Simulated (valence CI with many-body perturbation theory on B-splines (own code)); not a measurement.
Values are calculated unless marked as measured or tabulated.
**Level structure of Ts45+**

Method: valence CI with perturbative core correlation (CI+MBPT): four valence electrons over a frozen Dirac-Fock core [Xe] 4f14, radial functions for each j: 7 s, 7 p, 8 d, 6 f, 4 g, 1 h, with the one-electron correlation potential Σ1, the two-electron term Σ2, the three-electron term Σ3, Breit, model QED; selected CI, second order for the rest, scaled by the run's own slope (own B-spline code, finite nucleus).

No measured spectrum was set against this ion. As an estimate, large intervals hold to a few tenths of a per cent, small ones and those within an open d or f shell to about a per cent. The list stops below the first excitations out of the core. Only levels of the ground parity were solved; by the run's estimate the other parity begins above the list, which can be wrong where configurations are misplaced. The start configuration was taken from a lighter ion of the sequence.

Levels 1 to 19 of 19, with energies above the lowest level, (5d3/2^4) J=0. "Leading %" is the weight of the configuration and term that name the level; weights of strongly mixed levels are sums over their largest components and can fall short, so below about 35 % the name and the second component can differ from the true leading terms, or belong to a minority configuration. In the jj column 3d3/2^4 stands for four electrons in 3d with j = 3/2.

```
No.  Configuration  Term  J  E (eV)  Leading %  Second component      g               Leading jj
  1            5d4    3P  0    0.00         62       22 % 5d4 5D                 5d3/2^4 (100 %)
  2            5d4    5D  1   49.25         53       47 % 5d4 3P  1.496    5d3/2^3 5d5/2 (100 %)
  3            5d4    3F  4   53.87         27       27 % 5d4 1G  1.053    5d3/2^3 5d5/2 (100 %)
  4            5d4    5D  2   54.97         23       21 % 5d4 1D  1.172     5d3/2^3 5d5/2 (99 %)
  5            5d4    3F  3   55.97         32       20 % 5d4 3G  1.092     5d3/2^3 5d5/2 (99 %)
  6            5d4    5D  2  101.42         61       15 % 5d4 3P  1.355   5d3/2^2 5d5/2^2 (99 %)
  7            5d4    5D  0  101.71         68       25 % 5d4 1S          5d3/2^2 5d5/2^2 (99 %)
  8            5d4    3H  4  103.09         41       31 % 5d4 5D  1.135  5d3/2^2 5d5/2^2 (100 %)
  9            5d4    5D  3  103.48         47       26 % 5d4 3G  1.200   5d3/2^2 5d5/2^2 (99 %)
 10            5d4    3H  5  105.06         65       35 % 5d4 3G  1.086  5d3/2^2 5d5/2^2 (100 %)
 11            5d4    1I  6  106.46         57       43 % 5d4 3H  1.067  5d3/2^2 5d5/2^2 (100 %)
 12            5d4    3D  1  106.65         47       37 % 5d4 3P  1.025   5d3/2^2 5d5/2^2 (99 %)
 13            5d4    3F  3  107.50         45       25 % 5d4 3G  1.041   5d3/2^2 5d5/2^2 (99 %)
 14            5d4    3G  4  108.25         50       42 % 5d4 1G  1.036   5d3/2^2 5d5/2^2 (99 %)
 15            5d4    3F  2  108.58         35       29 % 5d4 3P  1.066   5d3/2^2 5d5/2^2 (99 %)
 16            5d4    3F  2  112.92         55       27 % 5d4 3P  0.959   5d3/2^2 5d5/2^2 (99 %)
 17            5d4    3F  4  114.62         64       32 % 5d4 1G  1.171   5d3/2^2 5d5/2^2 (99 %)
 18            5d4    1D  2  119.19         54       21 % 5d4 3P  1.077   5d3/2^2 5d5/2^2 (99 %)
 19            5d4    1S  0  125.26         60       39 % 5d4 3P          5d3/2^2 5d5/2^2 (98 %)
```

The ionisation energy to 5d3 2D_3/2 of the next ion comes out as 1816.1 eV. All 19 levels together are meant to be complete up to 145.94 eV.

The run behind this took 59 s of wall time on one thread of Arm Neoverse V2. The host was shared, so the time is rough.
